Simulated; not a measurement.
## Nudged elastic band run: CH6FGe

The input (input.yaml):

```yaml
crystal:
  periodic: [false, false, false]
  atoms:
    - { symbol: Ge, position_ang: [0.1682, -0.004667, -0.46328] }
    - { symbol: F, position_ang: [0.827227, -0.015268, 1.157249] }
    - { symbol: H, position_ang: [1.37562, -0.000283, -1.410784] }
    - { symbol: H, position_ang: [-0.673615, 1.272831, -0.585582] }
    - { symbol: H, position_ang: [-0.676001, -1.279005, -0.600961] }
    - { symbol: C, position_ang: [-0.258179, 0.006386, 4.404913] }
    - { symbol: H, position_ang: [-0.458663, -0.924904, 4.936291] }
    - { symbol: H, position_ang: [0.14248, -0.012743, 3.390013] }
    - { symbol: H, position_ang: [-0.445368, 0.957553, 4.905039] }
magnetization:
  spin_polarized: true
  initial_magnetization: 1
basis:
  gaussian: { orbitals: def2-SVP }
hamiltonian:
  xc: pbe0
neb:
  order_check: false
  images: 5
  f_tol: 0.05
  max_iterations: 60
  final_atoms:
    - { symbol: Ge, position_ang: [-0.01685378, -0.00169719, -0.74319525] }
    - { symbol: F, position_ang: [0.00511273, 0.00062131, 2.71616332] }
    - { symbol: H, position_ang: [1.44401614, 0.00982145, -1.24238893] }
    - { symbol: H, position_ang: [-0.76304427, 1.26037455, -1.22675054] }
    - { symbol: H, position_ang: [-0.74249471, -1.27630273, -1.22514699] }
    - { symbol: C, position_ang: [0.01641281, 0.00157402, 4.08178911] }
    - { symbol: H, position_ang: [-0.53301392, -0.87499696, 4.46265498] }
    - { symbol: H, position_ang: [1.05512074, -0.03827402, 4.44894333] }
    - { symbol: H, position_ang: [-0.46355475, 0.91877957, 4.46082898] }
  initial_path:
    images:
      - { positions_ang: [[0.1682, -0.004667, -0.46328], [0.827227, -0.015268, 1.157249], [1.37562, -0.000283, -1.410784], [-0.673615, 1.272831, -0.585582], [-0.676001, -1.279005, -0.600961], [-0.258179, 0.006386, 4.404913], [-0.458663, -0.924904, 4.936291], [0.14248, -0.012743, 3.390013], [-0.445368, 0.957553, 4.905039]] }
      - { positions_ang: [[0.10638146, -0.00348955, -0.30882428], [0.5520832, -0.01013989, 1.41483025], [1.39678924, 0.00334867, -1.1173635], [-0.70332755, 1.26763843, -0.56025285], [-0.69794347, -1.27675659, -0.57002782], [-0.16615751, 0.00464829, 4.12324633], [-0.48458438, -0.91117912, 4.60301955], [0.45067488, -0.02161063, 3.56670878], [-0.45221486, 0.94744038, 4.58156155]] }
      - { positions_ang: [[0.04456292, -0.00231209, -0.15436855], [0.27693939, -0.00501177, 1.67241149], [1.41795847, 0.00698035, -0.823943], [-0.73304011, 1.26244586, -0.5349237], [-0.71988594, -1.27450818, -0.53909464], [-0.07413603, 0.00291058, 3.84157965], [-0.51050575, -0.89745424, 4.2697481], [0.75886976, -0.03047827, 3.74340455], [-0.45906173, 0.93732776, 4.2580841]] }
      - { positions_ang: [[-0.01725562, -0.00113464, 8.717e-05], [0.00179559, 0.00011634, 1.92999274], [1.43912771, 0.01061202, -0.5305225], [-0.76275266, 1.25725329, -0.50959456], [-0.7418284, -1.27225976, -0.50816146], [0.01788546, 0.00117287, 3.55991298], [-0.53642713, -0.88372936, 3.93647665], [1.06706464, -0.0393459, 3.92010033], [-0.46590859, 0.92721514, 3.93460665]] }
      - { positions_ang: [[-0.01712167, -0.00132216, -0.24767363], [0.0029013, 0.00028467, 2.1920496], [1.44075719, 0.0103485, -0.76781131], [-0.76284986, 1.25829371, -0.74864655], [-0.74205051, -1.27360742, -0.74715664], [0.01739458, 0.00130659, 3.73387169], [-0.53528939, -0.88081856, 4.11186942], [1.06308334, -0.03898861, 4.09638133], [-0.46512398, 0.92440329, 4.11001409]] }
      - { positions_ang: [[-0.01698772, -0.00150968, -0.49543444], [0.00400702, 0.00045299, 2.45410646], [1.44238667, 0.01008497, -1.00510012], [-0.76294707, 1.25933413, -0.98769855], [-0.74227261, -1.27495508, -0.98615181], [0.0169037, 0.0014403, 3.9078304], [-0.53415166, -0.87790776, 4.2872622], [1.05910204, -0.03863131, 4.27266233], [-0.46433936, 0.92159143, 4.28542154]] }
      - { positions_ang: [[-0.01685378, -0.00169719, -0.74319525], [0.00511273, 0.00062131, 2.71616332], [1.44401614, 0.00982145, -1.24238893], [-0.76304427, 1.26037455, -1.22675054], [-0.74249471, -1.27630273, -1.22514699], [0.01641281, 0.00157402, 4.08178911], [-0.53301392, -0.87499696, 4.46265498], [1.05512074, -0.03827402, 4.44894333], [-0.46355475, 0.91877957, 4.46082898]] }
```

Run as:

```bash
$ dft run input.yaml --threads 4 --pin off --max-ram 5120MiB --backend cpu --events-out ev --progress --plain --runs-dir out
```

Output, in part (warnings, iteration lines):

```
NEB end point (image 0): max|allowed force component| = 1.863e-2 eV/Å (the criterion of neb.relax_end_points is 1.000e-2)
NEB end point (image 6): max|allowed force component| = 7.696e-3 eV/Å (the criterion of neb.relax_end_points is 1.000e-2)
NEB iter   1: max|band force component| = 1.913e1 eV/Å  barrier→ = 2.5823 eV  barrier← = 2.0913 eV  Δτ_max = 0.2000 Å  (188 SCF iters)
NEB iter   2: max|band force component| = 3.737e0 eV/Å  barrier→ = 1.7952 eV  barrier← = 1.3042 eV  Δτ_max = 0.1981 Å  (159 SCF iters)
NEB iter   3: max|band force component| = 2.620e0 eV/Å  barrier→ = 0.9483 eV  barrier← = 0.4573 eV  Δτ_max = 0.2000 Å  (158 SCF iters)
NEB iter   4: max|band force component| = 1.449e1 eV/Å  barrier→ = 2.1045 eV  barrier← = 1.6135 eV  Δτ_max = 0.1029 Å  (161 SCF iters)
NEB iter   5: max|band force component| = 3.497e0 eV/Å  barrier→ = 0.7304 eV  barrier← = 0.2394 eV  Δτ_max = 0.1992 Å  (151 SCF iters)
NEB iter   6: max|band force component| = 1.203e0 eV/Å  barrier→ = 0.6135 eV  barrier← = 0.1226 eV  Δτ_max = 0.1980 Å  (151 SCF iters)
NEB iter   7: max|band force component| = 7.998e-1 eV/Å  barrier→ = 0.7248 eV  barrier← = 0.2339 eV  Δτ_max = 0.1980 Å  (149 SCF iters)
NEB iter   8: max|band force component| = 2.751e0 eV/Å  barrier→ = 0.8798 eV  barrier← = 0.3888 eV  CI = image 3  Δτ_max = 0.2000 Å  (149 SCF iters)
NEB iter   9: max|band force component| = 2.172e0 eV/Å  barrier→ = 0.8660 eV  barrier← = 0.3750 eV  CI = image 3  Δτ_max = 0.2000 Å  (148 SCF iters)
NEB iter  10: max|band force component| = 2.331e0 eV/Å  barrier→ = 1.0674 eV  barrier← = 0.5764 eV  CI = image 3  Δτ_max = 0.1986 Å  (151 SCF iters)
NEB iter  11: max|band force component| = 2.418e0 eV/Å  barrier→ = 1.7676 eV  barrier← = 1.2766 eV  CI = image 3  Δτ_max = 0.1017 Å  (155 SCF iters)
NEB iter  12: max|band force component| = 9.022e-1 eV/Å  barrier→ = 1.6374 eV  barrier← = 1.1464 eV  CI = image 3  Δτ_max = 0.1186 Å  (151 SCF iters)
NEB iter  13: max|band force component| = 5.878e-1 eV/Å  barrier→ = 1.5909 eV  barrier← = 1.0999 eV  CI = image 3  Δτ_max = 0.1894 Å  (148 SCF iters)
NEB iter  14: max|band force component| = 9.488e-1 eV/Å  barrier→ = 1.5848 eV  barrier← = 1.0938 eV  CI = image 3  Δτ_max = 0.1019 Å  (152 SCF iters)
NEB iter  15: max|band force component| = 1.087e0 eV/Å  barrier→ = 1.5816 eV  barrier← = 1.0906 eV  CI = image 3  Δτ_max = 0.0507 Å  (150 SCF iters)
NEB iter  16: max|band force component| = 1.842e-1 eV/Å  barrier→ = 1.5775 eV  barrier← = 1.0866 eV  CI = image 3  Δτ_max = 0.1000 Å  (150 SCF iters)
NEB iter  17: max|band force component| = 7.000e-2 eV/Å  barrier→ = 1.5742 eV  barrier← = 1.0833 eV  CI = image 3  Δτ_max = 0.2000 Å  (154 SCF iters)
NEB iter  18: max|band force component| = 3.689e0 eV/Å  barrier→ = 1.5726 eV  barrier← = 1.0816 eV  CI = image 3  Δτ_max = 0.0999 Å  (156 SCF iters)
NEB iter  19: max|band force component| = 2.677e0 eV/Å  barrier→ = 1.5698 eV  barrier← = 1.0789 eV  CI = image 3  Δτ_max = 0.2000 Å  (150 SCF iters)
NEB iter  20: max|band force component| = 5.704e0 eV/Å  barrier→ = 1.5683 eV  barrier← = 1.0773 eV  CI = image 3  Δτ_max = 0.0999 Å  (153 SCF iters)
NEB iter  21: max|band force component| = 1.275e0 eV/Å  barrier→ = 1.5675 eV  barrier← = 1.0766 eV  CI = image 3  Δτ_max = 0.1971 Å  (151 SCF iters)
NEB iter  22: max|band force component| = 1.087e0 eV/Å  barrier→ = 1.5676 eV  barrier← = 1.0766 eV  CI = image 3  Δτ_max = 0.1848 Å  (147 SCF iters)
NEB iter  23: max|band force component| = 7.363e-1 eV/Å  barrier→ = 1.5676 eV  barrier← = 1.0766 eV  CI = image 3  Δτ_max = 0.1555 Å  (145 SCF iters)
NEB iter  24: max|band force component| = 4.122e-1 eV/Å  barrier→ = 1.5676 eV  barrier← = 1.0766 eV  CI = image 3  Δτ_max = 0.1937 Å  (146 SCF iters)
NEB iter  25: max|band force component| = 1.678e1 eV/Å  barrier→ = 2.6387 eV  barrier← = 2.1477 eV  CI = image 1  Δτ_max = 0.0927 Å  (149 SCF iters)
NEB iter  26: max|band force component| = 1.383e1 eV/Å  barrier→ = 2.0820 eV  barrier← = 1.5910 eV  CI = image 1  Δτ_max = 0.1872 Å  (152 SCF iters)
NEB iter  27: max|band force component| = 1.042e1 eV/Å  barrier→ = 1.4080 eV  barrier← = 0.9170 eV  CI = image 1  Δτ_max = 0.0931 Å  (155 SCF iters)
NEB iter  28: max|band force component| = 9.396e0 eV/Å  barrier→ = 1.2484 eV  barrier← = 0.7574 eV  CI = image 1  Δτ_max = 0.1842 Å  (145 SCF iters)
NEB iter  29: max|band force component| = 7.341e0 eV/Å  barrier→ = 0.9330 eV  barrier← = 0.4420 eV  CI = image 1  Δτ_max = 0.2000 Å  (149 SCF iters)
NEB iter  30: max|band force component| = 6.656e0 eV/Å  barrier→ = 0.7801 eV  barrier← = 0.2891 eV  CI = image 1  Δτ_max = 0.1997 Å  (150 SCF iters)
NEB iter  31: max|band force component| = 9.867e0 eV/Å  barrier→ = 1.3884 eV  barrier← = 0.8974 eV  CI = image 2  Δτ_max = 0.1004 Å  (154 SCF iters)
NEB iter  32: max|band force component| = 9.423e0 eV/Å  barrier→ = 1.3114 eV  barrier← = 0.8205 eV  CI = image 2  Δτ_max = 0.2000 Å  (150 SCF iters)
NEB iter  33: max|band force component| = 8.381e0 eV/Å  barrier→ = 1.1278 eV  barrier← = 0.6368 eV  CI = image 2  Δτ_max = 0.1964 Å  (145 SCF iters)
NEB iter  34: max|band force component| = 5.002e0 eV/Å  barrier→ = 0.5139 eV  barrier← = 0.0230 eV  CI = image 2  Δτ_max = 0.1963 Å  (147 SCF iters)
NEB iter  35: max|band force component| = 3.835e0 eV/Å  barrier→ = 0.4796 eV  barrier← = -0.0114 eV  CI = image 4  Δτ_max = 0.2000 Å  (145 SCF iters)
NEB iter  36: max|band force component| = 1.581e0 eV/Å  barrier→ = 0.4830 eV  barrier← = -0.0079 eV  CI = image 4  Δτ_max = 0.2000 Å  (144 SCF iters)
NEB iter  37: max|band force component| = 1.252e0 eV/Å  barrier→ = 0.4986 eV  barrier← = 0.0076 eV  CI = image 4  Δτ_max = 0.2000 Å  (144 SCF iters)
NEB iter  38: max|band force component| = 8.243e-1 eV/Å  barrier→ = 0.5453 eV  barrier← = 0.0544 eV  CI = image 4  Δτ_max = 0.2000 Å  (145 SCF iters)
NEB iter  39: max|band force component| = 1.040e0 eV/Å  barrier→ = 0.5680 eV  barrier← = 0.0771 eV  CI = image 4  Δτ_max = 0.2000 Å  (149 SCF iters)
NEB iter  40: max|band force component| = 1.330e0 eV/Å  barrier→ = 0.5960 eV  barrier← = 0.1050 eV  CI = image 4  Δτ_max = 0.2000 Å  (148 SCF iters)
NEB iter  41: max|band force component| = 1.707e0 eV/Å  barrier→ = 0.6225 eV  barrier← = 0.1316 eV  CI = image 4  Δτ_max = 0.2000 Å  (148 SCF iters)
NEB iter  42: max|band force component| = 1.832e0 eV/Å  barrier→ = 0.6639 eV  barrier← = 0.1730 eV  CI = image 4  Δτ_max = 0.2000 Å  (150 SCF iters)
NEB iter  43: max|band force component| = 2.103e0 eV/Å  barrier→ = 0.7101 eV  barrier← = 0.2192 eV  CI = image 4  Δτ_max = 0.2000 Å  (148 SCF iters)
NEB iter  44: max|band force component| = 2.269e0 eV/Å  barrier→ = 0.9115 eV  barrier← = 0.4205 eV  CI = image 4  Δτ_max = 0.0995 Å  (156 SCF iters)
NEB iter  45: max|band force component| = 2.329e0 eV/Å  barrier→ = 0.9512 eV  barrier← = 0.4602 eV  CI = image 4  Δτ_max = 0.2000 Å  (148 SCF iters)
NEB iter  46: max|band force component| = 2.452e0 eV/Å  barrier→ = 1.0574 eV  barrier← = 0.5665 eV  CI = image 4  Δτ_max = 0.2000 Å  (147 SCF iters)
NEB iter  47: max|band force component| = 2.441e0 eV/Å  barrier→ = 1.0762 eV  barrier← = 0.5852 eV  CI = image 4  Δτ_max = 0.2000 Å  (149 SCF iters)
NEB iter  48: max|band force component| = 3.041e0 eV/Å  barrier→ = 1.2286 eV  barrier← = 0.7376 eV  CI = image 4  Δτ_max = 0.1021 Å  (152 SCF iters)
NEB iter  49: max|band force component| = 3.096e0 eV/Å  barrier→ = 1.4499 eV  barrier← = 0.9589 eV  CI = image 4  Δτ_max = 0.2000 Å  (151 SCF iters)
NEB iter  50: max|band force component| = 2.716e0 eV/Å  barrier→ = 1.9235 eV  barrier← = 1.4325 eV  CI = image 4  Δτ_max = 0.1983 Å  (154 SCF iters)
NEB iter  51: max|band force component| = 1.423e0 eV/Å  barrier→ = 1.9566 eV  barrier← = 1.4657 eV  CI = image 4  Δτ_max = 0.1876 Å  (148 SCF iters)
NEB iter  52: max|band force component| = 1.296e0 eV/Å  barrier→ = 1.7808 eV  barrier← = 1.2899 eV  CI = image 4  Δτ_max = 0.1948 Å  (154 SCF iters)
NEB iter  53: max|band force component| = 2.784e0 eV/Å  barrier→ = 1.7026 eV  barrier← = 1.2116 eV  CI = image 4  Δτ_max = 0.1019 Å  (153 SCF iters)
NEB iter  54: max|band force component| = 9.184e-1 eV/Å  barrier→ = 1.6618 eV  barrier← = 1.1708 eV  CI = image 4  Δτ_max = 0.0500 Å  (151 SCF iters)
NEB iter  55: max|band force component| = 3.514e-1 eV/Å  barrier→ = 1.6415 eV  barrier← = 1.1505 eV  CI = image 4  Δτ_max = 0.1013 Å  (155 SCF iters)
NEB iter  56: max|band force component| = 2.373e-1 eV/Å  barrier→ = 1.6168 eV  barrier← = 1.1258 eV  CI = image 4  Δτ_max = 0.0772 Å  (154 SCF iters)
NEB iter  57: max|band force component| = 3.487e-1 eV/Å  barrier→ = 1.6074 eV  barrier← = 1.1164 eV  CI = image 4  Δτ_max = 0.0381 Å  (156 SCF iters)
NEB iter  58: max|band force component| = 5.126e-1 eV/Å  barrier→ = 1.6030 eV  barrier← = 1.1121 eV  CI = image 4  Δτ_max = 0.0191 Å  (156 SCF iters)
NEB iter  59: max|band force component| = 2.132e-1 eV/Å  barrier→ = 1.6000 eV  barrier← = 1.1091 eV  CI = image 4  Δτ_max = 0.0381 Å  (147 SCF iters)
NEB iter  60: max|band force component| = 8.553e-1 eV/Å  barrier→ = 1.5941 eV  barrier← = 1.1032 eV  CI = image 4  Δτ_max = 0.0190 Å  (157 SCF iters)
Error: NEB band did not converge after 60 iterations: max|band force component| = 8.55e-1 eV/Å (threshold 5.0e-2); raise `neb.max_iterations` in a new run, which can start from the last band evaluated (`neb.initial_path`, with `crystal.atoms` and `neb.final_atoms` set to its first and last images), …
```

The run ended unconverged. The band didn't meet its force threshold, so its energies are provisional: the largest band force was still 0.86 eV/Å, and over the last iterations the top stayed at 1.60 eV. Neighbouring images lie up to 2.4 Å apart, so the band is torn or far too coarse. Inner images lie below an end point, which means an intermediate or an end that isn't the lowest structure nearby.

Final band (atoms are numbered from 1 in the order of the input):

```tsv
image	path coordinate (Å)	energy (eV)	Ge1–F2 (Å)	F2–C6 (Å)
0	0.00	0.00	1.75	3.42
1	2.17	0.02	1.75	3.38
2	4.34	0.04	1.75	3.22
3	6.50	0.03	1.75	3.21
4	8.67	1.59	2.05	1.73
5	11.04	0.42	3.18	1.37
6	13.41	0.49	3.46	1.37
```

Run time: 7.7 min on 4 threads of Arm Neoverse V1 (shared host), peak memory 0.27 GiB.
